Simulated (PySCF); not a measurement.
# Frontier orbitals and the lowest excitations

Compound: C4H6N2O.
Numbering: `[H]/[N:4]=[CH:3]\[C:2](=[CH2:1])[NH:5][CH:6]=[O:7]` (hydrogens: H8, H9 on C1; H10 on C3; H11 on N4; H12 on N5; H13 on C6)

Structure used (GFN2-xTB), in Å, numbered top down from 1:
```
atom  x, y, z in Å
C1    -0.3030    1.6082   -0.3017
C2    -0.3539    0.2810   -0.1501
C3    -1.5929   -0.4522   -0.4585
N4    -1.8501   -1.6817   -0.3897
N5     0.7210   -0.4978    0.2958
C6     1.9640   -0.0797    0.6431
O7     2.3771    1.0482    0.6316
H8    -1.1672    2.1463   -0.6484
H9     0.5861    2.1706   -0.0856
H10   -2.4075    0.1804   -0.7974
H11   -1.0982   -2.2948   -0.0729
H12    0.5297   -1.4901    0.3611
H13    2.5905   -0.9379    0.9549
```

Computed with PySCF, TDDFT PBE0/def2-SVPD, vertical, gas phase, core orbitals frozen in the response.

Kohn–Sham orbitals with the atoms that hold most of them (Löwdin shares over 4%, at most four atoms; ? is withheld):

```csv
orbital,ε (eV),atoms
LUMO+2,0.08,"H12 27%, H11 16%, C6 15%, N5 11%"
LUMO+1,-0.21,"C6 31%, O7 23%, C3 12%, N5 12%"
LUMO,-1.69,"C1 26%, N4 22%, C3 17%, C2 14%"
HOMO,?,?
HOMO-1,-7.99,?
HOMO-2,-8.21,"N4 39%, O7 30%, C3 8%, C6 5%"
HOMO-3,-9.37,"N4 26%, O7 20%, N5 19%, C3 16%"
```

Problem. Give the leading atoms of the HOMO-1.

Solution. O7 (bonded to C) 36%; N4 (bonded to C and H) 23%; C6 (bonded to N, O and H) 8%; C3 (bonded to C, N and H) 7%. By element: oxygen 36%, nitrogen 23% or more, carbon 16% or more.

Problem. Give the leading atoms of the HOMO.

Solution. C1 (bonded to C and 2 H) 29%; C2 (bonded to 2 C and N) 20%; N5 (bonded to 2 C and H) 20%; O7 (bonded to C) 8%. By element: carbon 50% or more, nitrogen 20% or more, oxygen 8%.

Problem. What is the HOMO energy, and the HOMO–LUMO gap?

Solution. ε(HOMO) = -7.40 eV; the gap is 5.71 eV (0.2098 hartree).

Problem. The HOMO–LUMO gap is 5.71 eV. Where does the response calculation put the lowest singlet, and from which orbitals?

Solution. S1 is at 4.69 eV (f = 0.0018), 1.02 eV below the gap, made of HOMO-1→LUMO (68%), HOMO-2→LUMO (27%). Its leading pair isn't HOMO and LUMO; the energies of that pair differ by 6.30 eV. 

Problem. One configuration dominates each of S3 and S5. Which, and how do the shares of the two leading atoms of either orbital change from the occupied to the empty one?

Solution. 
- S3 (5.24 eV, f 0.161), HOMO→LUMO (94%): C1 29% → 26%, C2 20% → 14%, N4 at most 9% → 22%
- S5 (6.19 eV, f 0.158), HOMO→LUMO+1 (94%): C1 29% → at most 12%, C2 20% → at most 12%, C6 at most 9% → 31%, O7 8% → 23%

Löwdin shares depend on the basis, the more so with diffuse functions.

On one thread, Arm Neoverse N1 (aarch64), shared host with 64 logical CPUs at a one-minute load of 61, this took 46 s of wall time and 0.77 GiB of memory at its peak.

One conformer stands for the species.
